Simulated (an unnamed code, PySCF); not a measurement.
Isomers of C2H4N2. All species are isolated molecules in the gas phase. One relaxed conformer stands for each flexible species; it need not be the lowest. Strings in code marks are SMILES.

Quantity: electronic energy of isomers of C2H4N2 relative to `CNC#N`, in kJ/mol. The restricted reference of `[H]/N=C\C=N/[H]` is unstable towards unrestricted orbitals.

Level 1: frozen-core MP2/cc-pVTZ // r2SCAN-D4/def2-TZVP (unnamed code)
Level 2: B3LYP/3-21G // r2SCAN-D4/def2-TZVP (PySCF)
Level 3: PBE/6-31G* // r2SCAN-D4/def2-TZVP (PySCF)
Level 4: HF/STO-3G // r2SCAN-D4/def2-TZVP (PySCF)

| species | level 1 | level 2 | level 3 | level 4 |
|---|---|---|---|---|
| `N=C=CN` | 110.2 | 124.4 | 92.0 | 220.6 |
| `CN=C=N` | 18.98 | 27.46 | -10.42 | 126.6 |
| `[H]/N=C\C=N/[H]` (N–C–C–N torsion 180°) | 53.9 | 94.3 | 38.73 | 143.7 |
| `[H]/N=C\N=C` (C–N–C–N torsion 67°) | 66.0 | 93.7 | 39.59 | 153.8 |
| `NC#CN` | 142.1 | 128.1 | 150.4 | 228.0 |
